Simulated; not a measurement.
**One molecule, several partners**

HCN beside different partners, each pair relaxed from a docking trial to one local arrangement, named by its closest contact against the van der Waals radii; a more strongly bound one may exist. Pairs that react, share a proton or have a doubtful reference are left out. Counterpoise interaction energies from the frozen fragments; negative means bound. Gas-phase electronic energies, without zero-point energy, by CCSD(T) at an estimated basis limit (MP2 extrapolated from triple and quadruple zeta, plus CCSD(T) − MP2 in triple zeta); the program, def2-TZVPPD and QZVPPD, frozen cores, core potentials past krypton, on PBE0-D4/def2-TZVP structures. Extrapolation: Hartree–Fock as exp(−7.88 √X), correlation as X^−2.97.

```csv
partner,"closest contact, atom of HCN first (Å)",interaction energy (kJ/mol)
CH₂O (SMILES C=O),H···O 2.04,?
NH₄⁺,N···H 1.70,-94.4
HCN,H···N 2.18,-19.7
SbH₃,N···Sb 3.40,-7.5
SiH₄O₄ (SMILES O[Si](O)(O)O),H···O 2.14,-22.2
HF,N···H 1.81,-31.7
```

**Question.** What is the interaction energy with CH₂O (SMILES C=O)? (Judge from chemistry; the value comes from the calculation.)

**Answer.** By the calculation: -19.2 kJ/mol. It counts from the two fragments frozen as in the pair.

**Question.** Which of these pairs would not bind at these structures without electron correlation? (Judge from chemistry; the calculation decides.)

**Answer.** By the calculation: None: Hartree–Fock already binds all of them.

No T1 diagnostic of these runs exceeds 0.016. The filled d shells of Sb are correlated in sets not built for that, so values that involve them are less sure.

For scale, one of the runs: CCSD(T)/def2-TZVPPD, 367 basis functions (an equivalent command: `dft run in.yaml --threads 2 --backend cuda`). Time: 18 s of wall clock on 2 CPU threads and a share of one NVIDIA H100; the host was shared. Peak host memory: 0.83 GiB.
